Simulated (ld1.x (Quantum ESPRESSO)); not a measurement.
# Transferability test, TM potential for Ac

actinium (Ac), norm-conserving Troullier–Martins (Kleinman–Bylander form), made with ld1.x (Quantum ESPRESSO) 7.5 (LDA (PZ), scalar-relativistic). Core [Xe] 4f14 5d10, reference 5f0 6s2 6p6 6d0 7s0 7p0 (charge +3). Waves: 6s (bound): rc 1.85 bohr; 6p (bound): rc 1.80 bohr; 5f (bound, empty): rc 2.10 bohr; 6d (bound, empty): rc 4.00 bohr. Local part: the d channel. Core correction: Bessel-smoothed model core inside 1.35 bohr.

Energies are relative to the spin-unpolarised reference configuration 5f0 6s2 6p6 6d0 7s0 7p0; without spin polarisation the order of configurations can differ from experiment. Spin-polarised rows fill each open shell by Hund’s rule, majority spin first. Not all tests gave a result: 1 of 9 tests not solved or not reliable. Left out of the table: 5f1 6s2 6p6 6d0 7s2 7p0 (all-electron atom not converged, printed error +482 eV).

| valence configuration | charge | ΔE all-electron (eV) | error AE − PS (meV) |
| --- | --- | --- | --- |
| 5f0 6s2 6p6 6d1 7s2 7p0 | 0 | -35.249 | +1402 |
| 5f0 6s2 6p6 6d1 7s1 7p0 | +1 | -28.790 | +982 |
| 5f0 6s2 6p6 6d1 7s0 7p0 | +2 | -17.264 | +0.8 |
| 5f0 6s2 6p5 6d1 7s2 7p0 | +1 | -10.763 | +2537 |
| 5f0 6s2 6p6 6d1 7s0 7p2 | 0 | -29.206 | +95 |
| 5f0 6s2 6p6 6d1.5 7s1.5 7p0 | 0 | -34.377 | +1047 |
| 5f0 6s2 6p6 6d1 7s2 7p0 (spin-polarised) | 0 | -35.333 | +1399 |

(1) What are ΔE and the potential's error for 5f0 6s2 6p6 6d1 7s1 7p0 (spin-polarised)?

Levels in the configuration 5f0 6s2 6p6 6d1 7s0 7p2:

| level | all-electron (eV) | pseudo (eV) |
| --- | --- | --- |
| 6s | -43.338 | -43.258 |
| 6p | -22.683 | -22.600 |
| 6d | -4.202 | -4.140 |
| 7p | -2.315 | -2.325 |

Answers

(1) ΔE = -29.217 eV all-electron; the error (AE − PS) is +963 meV.

Cost: the run behind this needed 6.2 s on one thread (processor not recorded).
